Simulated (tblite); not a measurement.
C5H11NP2Si.
Cartesian coordinates in Å at the GFN2-xTB level; atoms count from 1:
```xyz
20
C5H11NP2Si angstrom
N      1.4543   -1.3984   -2.7241
C      1.5826   -1.2465   -1.5977
C      1.6903   -0.9983   -0.1855
C      0.9557    0.2969    0.1517
C      0.7919    0.5961    1.6494
C     -0.6645    1.0816    1.6777
Si    -0.9712    0.3137   -0.0597
P     -1.9484    1.6444   -1.6119
P     -1.6843   -1.8294    0.1050
H      1.2303   -1.8379    0.3480
H      2.7476   -0.9441    0.0924
H      1.4458    1.1281   -0.3594
H      0.8934   -0.3211    2.2289
H      1.5062    1.3246    2.0323
H     -0.7301    2.1670    1.6782
H     -1.2379    0.7128    2.5229
H     -0.7638    2.2585   -1.9834
H     -1.8338    0.6965   -2.6145
H     -3.0139   -1.5211   -0.1213
H     -1.4553   -2.1125   -1.2320
```

Calculated harmonic vibrations of the isolated species, GFN2-xTB (tblite), most abundant isotopes, no scaling. The method is semi-empirical: single wavenumbers can be off by several per cent or more. Modes of hydrogen on phosphorus can be 10 to 20 % off. One conformer, not necessarily the lowest.

Harmonic wavenumbers (cm⁻¹): 25.3, 39.0, 43.4, 85.8, 92.0, 102.9, 117.8, 132.4, 148.6, 260.7, 333.3, 360.8, 385.3, 472.2, 515.5, 572.2, 617.6, 665.0, 666.3, 683.5, 700.0, 724.1, 762.1, 871.2, 914.4, 975.9, 995.3, 1034.7, 1071.6, 1090.1, 1114.7, 1132.1, 1134.1, 1159.4, 1203.7, 1225.6, 1241.7, 1289.0, 1313.6, 1424.0, 1466.6, 1490.9, 2296.3, 2300.4, 2375.4, 2377.9, 2407.3, 2926.4, 2944.8, 2954.6, 2984.9, 2998.2, 3012.8, 3025.6.

A = 982.2, B = 783.0, C = 709.8 MHz; mass 175.014 u (most abundant isotopes); point group C1, symmetry number 1.

Task: Zero-point energy?

Result: Half the sum of the wavenumbers: 31630 cm⁻¹ = 90.43 kcal/mol.

Task: What is S at 298.15 K and 1 bar for an ideal gas of classical rigid rotors and harmonic oscillators?

Result: Translation 41.41, rotation 30.75, vibration 46.37: S = 118.5 cal/(mol K).

Task: And Cp and H(298.15 K) − H(0)?

Result: Cp = 46.41 cal/(mol K), of which vibrations give 38.46 (their classical limit is 54 R = 107.3); H(298.15 K) − H(0) = 8.83 kcal/mol without the zero-point energy, 6.46 from vibrations.

Task: Which modes carry the vibrational entropy at 298.15 K?

Result: 25.3 cm⁻¹: 6.17; 39.0 cm⁻¹: 5.31; 43.4 cm⁻¹: 5.10; 85.8 cm⁻¹: 3.75; 92.0 cm⁻¹: 3.62; 102.9 cm⁻¹: 3.40 cal/(mol K); the other 48 give 19.03 together.

Task: What must be added to the electronic energy to get the Gibbs energy at 298.15 K and 1 bar?

Result: ZPE + [H(298.15 K) − H(0)] − T·S = 90.43 + 8.83 − 35.34 = 63.92 kcal/mol.

Hindered rotation and anharmonicity are outside this model. Other conformers, if any are populated, would add a mixing term that is left out. The structure is chiral; the term R ln 2 for an equal mix with its mirror image is left out.

The GFN2-xTB harmonic vibrations run behind this (20 atoms in its input) took 2.2 s of wall time on one thread of Arm Neoverse N1. The host was shared with other jobs.
